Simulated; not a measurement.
Question: All-electron atom: a nucleus of charge 96.5 with 96 electrons in [Rn] 5f9 7s1. Method: Dirac Kohn-Sham, LDA (Slater exchange, Perdew-Wang correlation), spin-unpolarised, spherical densities, finite nucleus; open shells fill j = l - 1/2 first; Fermi nuclear charge, rms radius 5.82 fm (estimated from 0.836 A^(1/3) + 0.57 fm); computed with a radial shooting solver on a logarithmic mesh with Libxc functionals. Some entries of the table are withheld. Estimate them.

| orbital | occ. | eigenvalue (eV) | <r^2> (bohr^2) | <r> (bohr) |
|---|---|---|---|---|
| 1s1/2 | 2 | -129926.1 | 0.0002287 | 0.01272 |
| 2s1/2 | 2 | -24717.78 | 0.003339 | 0.05249 |
| 2p1/2 | 2 | -23912.84 | 0.002270 | 0.04217 |
| 2p3/2 | 4 | -19051.83 | 0.003429 | 0.05303 |
| 3s1/2 | 2 | -6333.387 | 0.02164 | 0.1370 |
| 3p1/2 | 2 | -5957.900 | 0.01931 | 0.1282 |
| 3p3/2 | 4 | -4824.018 | 0.02537 | 0.1477 |
| 3d3/2 | 4 | -4224.635 | 0.01891 | 0.1269 |
| 3d5/2 | 6 | -4000.831 | 0.02051 | 0.1326 |
| 4s1/2 | 2 | -1656.198 | 0.09934 | 0.2964 |
| 4p1/2 | 2 | -1482.982 | 0.09831 | 0.2936 |
| 4p3/2 | 4 | -1180.017 | 0.1248 | 0.3315 |
| 4d3/2 | 4 | -903.3634 | 0.1226 | 0.3262 |
| 4d5/2 | 6 | -848.5687 | 0.1308 | 0.3372 |
| 4f5/2 | 6 | (1) | 0.1209 | 0.3220 |
| 4f7/2 | 8 | (2) | 0.1248 | 0.3274 |
| 5s1/2 | 2 | -374.8278 | 0.4134 | 0.6079 |
| 5p1/2 | 2 | (3) | 0.4435 | 0.6282 |
| 5p3/2 | 4 | (4) | 0.5646 | 0.7090 |
| 5d3/2 | 4 | -125.3219 | 0.6974 | 0.7833 |
| 5d5/2 | 6 | -113.9976 | 0.7489 | 0.8116 |
| 6s1/2 | 2 | -54.2568 | 2.049 | 1.353 |
| 6p1/2 | 2 | (5) | (6) | 1.519 |
| 6p3/2 | 4 | (7) | (8) | 1.805 |
| 7s1/2 | 1 | -6.1539 | 17.08 | 3.889 |
| 5f5/2 | 6 | -4.9292 | 2.178 | 1.296 |
| 5f7/2 | 3 | -3.6111 | 2.512 | 1.372 |

Answer: 
(1) 4f5/2 eigenvalue (eV): -483.8235
(2) 4f7/2 eigenvalue (eV): -468.9691
(3) 5p1/2 eigenvalue (eV): -304.6938
(4) 5p3/2 eigenvalue (eV): -228.4547
(5) 6p1/2 eigenvalue (eV): -33.9347
(6) 6p1/2 <r^2> (bohr^2): 2.605
(7) 6p3/2 eigenvalue (eV): -22.4537
(8) 6p3/2 <r^2> (bohr^2): 3.693

The calculation behind this needed 0.23 s of wall time on one thread (processor not recorded).
